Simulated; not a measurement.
Input:

Input:
```yaml
crystal:
  periodic: [false, false, false]
  atoms:
    - {symbol: Mg, position_ang: [0.01178293, 0.00631364, -0.00012994]}
    - {symbol: Cl, position_ang: [1.67515626, 0.39455836, -1.57281659]}
    - {symbol: Cl, position_ang: [-1.64889006, -0.38581700, 1.57105207]}
basis:
  gaussian:
    orbitals: def2-TZVP
hamiltonian:
  xc: b3lyp
  dispersion: d3bj
total_charge: -1
magnetization: {spin_polarized: true, initial_magnetization: 1}
relax: {f_tol: 0.002, max_steps: 150}
```

Problem. What final total energy does it print?

Solution. -1120.75427 Eh (B3LYP-D3(BJ)/def2-TZVP). The basis has 106 functions.
